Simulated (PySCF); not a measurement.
GaP, triplet, geometry from GFN2-xTB (such geometries of metal compounds can be far from the true shape).

PySCF was given this input:
```python
from pyscf import gto, scf, dft

mol = gto.Mole()
mol.atom = '''
    Ga   -0.000000   -0.000000   -0.746695
    P     0.000000    0.000000    1.543169
'''
mol.basis = '6-311g**'
mol.charge = 0
mol.spin = 2
mol.verbose = 3
mol.build()

mf = dft.UKS(mol)
mf.xc = 'b3lyp'
mf.kernel()
mf.analyze()
```

What <S^2> does B3LYP/6-311G** run with PySCF give?

2.009

Give the total energy at the level B3LYP/6-311G**.

-2266.177491 Ha

Predict the nuclear repulsion energy from B3LYP/6-311G**.

107.4594 Eh

What is the computed number of basis functions (B3LYP/6-311G**)?

70

Give the HOMO energy at the level B3LYP/6-311G**.

-5.54 eV

Give the dipole moment at the level B3LYP/6-311G**.

2.53 D

These values belong to the state on which the SCF converged, which isn't shown to be the lowest.
